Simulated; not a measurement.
Reaction (substitution at a C–Al bond): `C[BH][Al]([CH3])[F]` + `[OH][Ge][SH]` → `C[O][Ge][SH]` + `C[BH][AlH][F]`

Computed with an electronic-structure code on PBE0-D4/def2-TZVP structures; ΔE is electronic, products minus reactants. CCSD(T)/CBS adds triple-zeta CCSD(T) − MP2 to the extrapolated MP2 energy (def2 sets, frozen cores). DFT in def2-TZVPP. HSE06 is defined as in plane-wave codes. For Ge outer-core shells are correlated without core-valence functions, which leaves a few kJ/mol of doubt a bond. Scalar relativity is left out up to krypton. Each species was taken in one conformer, which may not be the lowest.

```
             level  ΔE (kJ/mol)  difference from CCSD(T)/CBS
          HSE06-D4        106.6                         -1.3
      CAM-B3LYP-D4        100.1                         -7.8
            B2PLYP        104.8                         -3.1
          PBE-QIDH        109.5                          1.6
               PBE        106.2                         -1.7
            r2SCAN        109.1                          1.2
   CCSD/def2-TZVPP        105.1                         -2.8
CCSD(T)/def2-TZVPP        104.6                         -3.3
     HF/def2-QZVPP         96.3                        -11.6
     MP2/CBS(def2)        113.9                          6.0
       CCSD(T)/CBS        107.9                            0
```

Largest T1 diagnostic among the species: 0.015.

In def2-TZVPP, CCSD(T) changes the Hartree–Fock value by +7.9 kJ/mol (the triples alone add −0.5 kJ/mol) and MP2 changes it by +13.9 kJ/mol. Leaving LDA and LC-ωPBE aside and taking each functional with its dispersion term where it has one, the values, not all of them listed here, spread over 14.7 kJ/mol, from BLYP-D4 to r2SCAN0-D4. LDA lies −4.5 kJ/mol from PBE without D4. At CCSD(T), def2-SVP lies −23.1 kJ/mol from the extrapolated value and def2-TZVPP −3.4 kJ/mol.

CCSD(T)/CBS has its own doubt, a few kJ/mol and more with outer-core shells, so smaller differences from it don't rank the levels.

Wall-clock times of runs on species here (5 to 12 atoms): BLYP-D4/def2-TZVPP single point (4 runs), 1.6 to 2.6 s each; CAM-B3LYP-D4/def2-TZVPP single point (4 runs), 2.5 to 4.3 s each; CCSD(T)/def2-SVP single point (4 runs), 1.8 to 6.5 s each; r2SCAN0-D4/def2-TZVPP single point (4 runs), 3.8 to 6 s each; PBE0-D4/def2-TZVP relaxation (4 runs), 20 s to 2.2 min each; PBE0-D4/def2-TZVP vibrational analysis (4 runs), 52 s to 2.5 min each. They ran on 2 to 4 threads of various AMD EPYC and Arm Neoverse processors (where recorded). Some hosts were shared with other jobs. The program was a development build.
